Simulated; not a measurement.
Ac II, 88 electrons, occupied as [Rn] 6d1 7s1 (not the ground configuration). Method: Dirac Kohn-Sham, PBE, spin-unpolarised, spherical densities, finite nucleus; open shells fill j = l - 1/2 first; Fermi nuclear charge, rms radius 5.6697 fm; computed with a radial shooting solver on a logarithmic mesh with Libxc functionals.

X-ray form factor f0, the Fourier transform of the density (f0(0) = 88):

sin(theta)/lambda (1/angstrom)  f0 (electrons)
0.05                                    86.558
0.1                                     83.031
0.15                                    78.736
0.2                                     74.380
0.25                                    70.214
0.3                                     66.338
0.4                                     59.510
0.5                                     53.676
0.6                                     48.571
0.8                                     40.220
1                                       33.901
1.25                                    27.795
1.5                                     23.018
2                                       16.899

Time and hardware: the run behind this needed 0.18 s (wall time) on one thread (processor not recorded).
